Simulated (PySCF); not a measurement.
Geometries of 2 isomers of CH3F3Si, from PBE0-D3(BJ)/def2-SVP geometry optimisation, gas phase in PySCF. One conformer each, no zero-point energy, no frequencies.

Question: Which is lower in electronic energy at this level?
A.
```xyz
8
angstrom
F      1.621   -0.169   -1.007
C      0.943   -0.007    0.137
F      1.361    1.142    0.689
F      1.308   -1.001    0.961
Si    -0.968    0.009   -0.157
H     -1.269    1.110   -1.111
H     -1.357   -1.312   -0.720
H     -1.620    0.246    1.159
```
B.
```xyz
8
angstrom
Si    -0.130    0.012   -0.825
C      0.154   -0.014    0.984
H     -0.802    0.017    1.528
H      0.757    0.853    1.291
H      0.689   -0.930    1.276
F      1.247   -0.007   -1.647
F     -0.930    1.322   -1.290
F     -0.984   -1.253   -1.317
```

Answer: B. That is `C[Si](F)(F)F` (SiMeF3), 130.6 kcal/mol below the other.

```csv
SMILES,atoms numbered as above,E (Eh),relative (kcal/mol),relative (kJ/mol),dipole (D)
C[Si](F)(F)F,–,-628.33085,0.0,0.0,2.60
FC(F)(F)[SiH3],[F:1][C:2]([F:3])([F:4])[SiH3:5],-628.12278,130.6,546.3,1.94
```

Time and hardware: of two timed runs behind this (PBE0-D3(BJ)/def2-SVP geometry optimisation; inputs of 8 atoms), the shorter needed 26 s of wall time and the longer 35 s, on one thread (processor not recorded).
